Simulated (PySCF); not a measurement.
ClGe, charge +1, singlet, geometry from GFN2-xTB (a state made from the parent by changing its charge), atoms displaced at random by about 0.03 Å a coordinate; PBE/STO-3G, gradient by finite differences (PySCF).

The PySCF input:
```python
from pyscf import gto, scf, dft

mol = gto.M(
    atom='''
Cl   -0.025257    0.021813   -1.339020
Ge   -0.004290   -0.034762    0.674315
''',
    basis='sto-3g',
    charge=1,
    spin=0,
    verbose=4,
)

mf = dft.RKS(mol)
mf.xc = 'pbe'
mf.conv_tol = 1e-11
mf.kernel()
scan, done = mf.as_scanner(), []
scan.scf_summary = {}
def energy(d):
    c = mol.atom_coords()
    c[1, 1] += d
    e = scan(mol.set_geom_(c, unit='Bohr', inplace=False))
    done.append(scan.converged)
    return e
h = 1e-3
fd = (energy(h) - energy(-h)) / (2 * h)
print('dE/dx =', fd)
```

It wrote (shortened):

```
PySCF version 2.14.0

[INPUT] verbose = 4
[INPUT] num. atoms = 2
[INPUT] num. electrons = 48
[INPUT] charge = 1
[INPUT] spin (= nelec alpha-beta = 2S) = 0
[INPUT] symmetry False subgroup None
[INPUT] Mole.unit = angstrom
[INPUT] Symbol           X                Y                Z      unit          X                Y                Z       unit  Magmom
[INPUT]  1 Cl    -0.025257000000   0.021813000000  -1.339020000000 AA   -0.047728812728   0.041220595955  -2.530381075315 Bohr   0.0
[INPUT]  2 Ge    -0.004290000000  -0.034762000000   0.674315000000 AA   -0.008106925074  -0.065690659542   1.274270671686 Bohr   0.0

nuclear repulsion = 142.918701980813
number of shells = 13
number of NR pGTOs = 81
number of NR cGTOs = 27
basis = sto-3g
ecp = {}

******** <class 'pyscf.dft.rks.RKS'> ********
method = RKS
initial guess = minao
damping factor = 0
level_shift factor = 0
DIIS = <class 'pyscf.scf.diis.CDIIS'>
diis_start_cycle = 1
diis_space = 8
diis_damp = 0
SCF conv_tol = 1e-11
SCF conv_tol_grad = None
SCF max_cycles = 50
direct_scf = True
direct_scf_tol = 1e-13
XC library pyscf.dft.libxc version 7.1.2
    S. Lehtola, C. Steigemann, M. J. T. Oliveira, and M. A. L. Marques,  SoftwareX 7, 1–5 (2018)
XC functionals = pbe
    J. P. Perdew, K. Burke, and M. Ernzerhof,  Phys. Rev. Lett. 77, 3865 (1996)
    J. P. Perdew, K. Burke, and M. Ernzerhof,  Phys. Rev. Lett. 78, 1396 (1997)
    J. P. Perdew, K. Burke, and M. Ernzerhof,  Phys. Rev. Lett. 77, 3865 (1996)
    J. P. Perdew, K. Burke, and M. Ernzerhof,  Phys. Rev. Lett. 78, 1396 (1997)
radial grids:
    Treutler-Ahlrichs [JCP 102, 346 (1995); DOI:10.1063/1.469408] (M4) radial grids

becke partition: Becke, JCP 88, 2547 (1988); DOI:10.1063/1.454033
pruning grids: <function nwchem_prune>
grids dens level: 3
symmetrized grids: False
atomic radii adjust function: <function treutler_atomic_radii_adjust>
small_rho_cutoff = 0
Set gradient conv threshold to 3.16228e-06
Initial guess from minao.
tot grids = 39520
init E= -2505.23203225174
  HOMO = -0.528670999932687  LUMO = -0.344342461714284  gap/eV = 5.01584
cycle= 1 E= -2507.37970788322  delta_E= -2.15  |g|= 0.226  |ddm|= 1.91
  HOMO = -0.350244675154705  LUMO = -0.334134699846126  gap/eV = 0.43837
cycle= 2 E= -2506.9317909102  delta_E= 0.448  |g|= 1.28  |ddm|= 2.31
  HOMO = -0.43885569181898  LUMO = -0.349096513840946  gap/eV = 2.44247
cycle= 3 E= -2507.39248954051  delta_E= -0.461  |g|= 0.0941  |ddm|= 1.99
  HOMO = -0.405147735575052  LUMO = -0.335462778165538  gap/eV = 1.89622
cycle= 4 E= -2507.38792831191  delta_E= 0.00456  |g|= 0.123  |ddm|= 0.462
  HOMO = -0.413790238498988  LUMO = -0.341160957570525  gap/eV = 1.97634
cycle= 5 E= -2507.39696615934  delta_E= -0.00904  |g|= 0.0105  |ddm|= 0.31
  HOMO = -0.414269181741929  LUMO = -0.341439638810832  gap/eV = 1.98179
cycle= 6 E= -2507.39702742834  delta_E= -6.13e-05  |g|= 0.00225  |ddm|= 0.0258
  HOMO = -0.413828771770601  LUMO = -0.341319925169636  gap/eV = 1.97307
cycle= 7 E= -2507.39703001255  delta_E= -2.58e-06  |g|= 0.000229  |ddm|= 0.00418
  HOMO = -0.413825478845049  LUMO = -0.341314964337168  gap/eV = 1.97311
cycle= 8 E= -2507.39703004879  delta_E= -3.62e-08  |g|= 1.57e-05  |ddm|= 0.000771
  HOMO = -0.413822843114166  LUMO = -0.341313929247618  gap/eV = 1.97307
cycle= 9 E= -2507.39703004893  delta_E= -1.41e-10  |g|= 3.26e-07  |ddm|= 4.45e-05
  HOMO = -0.413822697352511  LUMO = -0.341313907753296  gap/eV = 1.97306
cycle= 10 E= -2507.39703004894  delta_E= -4.09e-12  |g|= 8.65e-08  |ddm|= 1.64e-06
  HOMO = -0.41382269224763  LUMO = -0.34131390729252  gap/eV = 1.97306
Extra cycle  E= -2507.39703004894  delta_E=    0  |g|= 8.34e-08  |ddm|= 7.33e-07
converged SCF energy = -2507.39703004894
Create scanner for <class 'pyscf.dft.rks.RKS'>

WARN: Mole.unit (angstrom) is changed to Bohr

New geometry
   1 Cl    -0.025257000000   0.021813000000  -1.339020000000 AA   -0.047728812728   0.041220595955  -2.530381075315 Bohr
   2 Ge    -0.004290000000  -0.034232822789   0.674315000000 AA   -0.008106925074  -0.064690659542   1.274270671686 Bohr

******** <class 'pyscf.scf.hf.RKS_Scanner'> ********
method = RKS_Scanner
initial guess = minao
damping factor = 0
level_shift factor = 0
DIIS = <class 'pyscf.scf.diis.CDIIS'>
diis_start_cycle = 1
diis_space = 8
diis_damp = 0
SCF conv_tol = 1e-11
SCF conv_tol_grad = None
SCF max_cycles = 50
direct_scf = True
direct_scf_tol = 1e-13
XC library pyscf.dft.libxc version 7.1.2
    S. Lehtola, C. Steigemann, M. J. T. Oliveira, and M. A. L. Marques,  SoftwareX 7, 1–5 (2018)
XC functionals = pbe
    J. P. Perdew, K. Burke, and M. Ernzerhof,  Phys. Rev. Lett. 77, 3865 (1996)
    J. P. Perdew, K. Burke, and M. Ernzerhof,  Phys. Rev. Lett. 78, 1396 (1997)
    J. P. Perdew, K. Burke, and M. Ernzerhof,  Phys. Rev. Lett. 77, 3865 (1996)
    J. P. Perdew, K. Burke, and M. Ernzerhof,  Phys. Rev. Lett. 78, 1396 (1997)
radial grids:
    Treutler-Ahlrichs [JCP 102, 346 (1995); DOI:10.1063/1.469408] (M4) radial grids

becke partition: Becke, JCP 88, 2547 (1988); DOI:10.1063/1.454033
pruning grids: <function nwchem_prune>
grids dens level: 3
symmetrized grids: False
atomic radii adjust function: <function treutler_atomic_radii_adjust>
small_rho_cutoff = 0
Set gradient conv threshold to 3.16228e-06
tot grids = 39520
init E= -2507.39703033685
  HOMO = -0.413822059235914  LUMO = -0.341312229312889  gap/eV = 1.97309
cycle= 1 E= -2507.39702982803  delta_E= 5.09e-07  |g|= 2.5e-05  |ddm|= 0.000928
  HOMO = -0.413827069519834  LUMO = -0.341313599331613  gap/eV = 1.97319
cycle= 2 E= -2507.39702982816  delta_E= -1.29e-10  |g|= 2.38e-05  |ddm|= 0.000215
  HOMO = -0.413826505448462  LUMO = -0.341313925294294  gap/eV = 1.97317
cycle= 3 E= -2507.39702982869  delta_E= -5.38e-10  |g|= 7.34e-06  |ddm|= 0.000101
  HOMO = -0.41382538212765  LUMO = -0.341313535178255  gap/eV = 1.97315
cycle= 4 E= -2507.39702982873  delta_E= -3.46e-11  |g|= 1.22e-06  |ddm|= 1.78e-05
  HOMO = -0.413825623434846  LUMO = -0.341313582225356  gap/eV = 1.97315
cycle= 5 E= -2507.39702982873  delta_E= -3.64e-12  |g|= 9.02e-08  |ddm|= 5.8e-06
  HOMO = -0.413825563669861  LUMO = -0.341313573946415  gap/eV = 1.97315
Extra cycle  E= -2507.39702982873  delta_E=    0  |g|= 7.67e-08  |ddm|= 1.1e-06
converged SCF energy = -2507.39702982873

WARN: Mole.unit (angstrom) is changed to Bohr

New geometry
   1 Cl    -0.025257000000   0.021813000000  -1.339020000000 AA   -0.047728812728   0.041220595955  -2.530381075315 Bohr
   2 Ge    -0.004290000000  -0.035291177211   0.674315000000 AA   -0.008106925074  -0.066690659542   1.274270671686 Bohr

******** <class 'pyscf.scf.hf.RKS_Scanner'> ********
method = RKS_Scanner
initial guess = minao
damping factor = 0
level_shift factor = 0
DIIS = <class 'pyscf.scf.diis.CDIIS'>
diis_start_cycle = 1
diis_space = 8
diis_damp = 0
SCF conv_tol = 1e-11
SCF conv_tol_grad = None
SCF max_cycles = 50
direct_scf = True
direct_scf_tol = 1e-13
XC library pyscf.dft.libxc version 7.1.2
    S. Lehtola, C. Steigemann, M. J. T. Oliveira, and M. A. L. Marques,  SoftwareX 7, 1–5 (2018)
XC functionals = pbe
    J. P. Perdew, K. Burke, and M. Ernzerhof,  Phys. Rev. Lett. 77, 3865 (1996)
    J. P. Perdew, K. Burke, and M. Ernzerhof,  Phys. Rev. Lett. 78, 1396 (1997)
    J. P. Perdew, K. Burke, and M. Ernzerhof,  Phys. Rev. Lett. 77, 3865 (1996)
    J. P. Perdew, K. Burke, and M. Ernzerhof,  Phys. Rev. Lett. 78, 1396 (1997)
radial grids:
    Treutler-Ahlrichs [JCP 102, 346 (1995); DOI:10.1063/1.469408] (M4) radial grids

becke partition: Becke, JCP 88, 2547 (1988); DOI:10.1063/1.454033
pruning grids: <function nwchem_prune>
grids dens level: 3
symmetrized grids: False
atomic radii adjust function: <function treutler_atomic_radii_adjust>
small_rho_cutoff = 0
Set gradient conv threshold to 3.16228e-06
tot grids = 39520
init E= -2507.39702888778
  HOMO = -0.413827049566586  LUMO = -0.341317086808795  gap/eV = 1.97310
cycle= 1 E= -2507.39703026822  delta_E= -1.38e-06  |g|= 5.02e-05  |ddm|= 0.00186
  HOMO = -0.413816813996856  LUMO = -0.341314209265815  gap/eV = 1.97290
cycle= 2 E= -2507.39703026872  delta_E= -5.04e-10  |g|= 4.81e-05  |ddm|= 0.000431
  HOMO = -0.413817874459551  LUMO = -0.341313522615568  gap/eV = 1.97294
cycle= 3 E= -2507.39703027091  delta_E= -2.19e-09  |g|= 1.51e-05  |ddm|= 0.000202
  HOMO = -0.413820182273365  LUMO = -0.341314321683006  gap/eV = 1.97298
cycle= 4 E= -2507.39703027103  delta_E= -1.21e-10  |g|= 2.41e-06  |ddm|= 3.64e-05
  HOMO = -0.413819703172456  LUMO = -0.341314230503433  gap/eV = 1.97297
cycle= 5 E= -2507.39703027104  delta_E= -8.19e-12  |g|= 1.81e-07  |ddm|= 1.16e-05
  HOMO = -0.413819823442855  LUMO = -0.341314247102856  gap/eV = 1.97298
Extra cycle  E= -2507.39703027103  delta_E= 1.82e-12  |g|= 1.55e-07  |ddm|= 2.21e-06
converged SCF energy = -2507.39703027103
dE/dx = 0.00022115091269370168
```
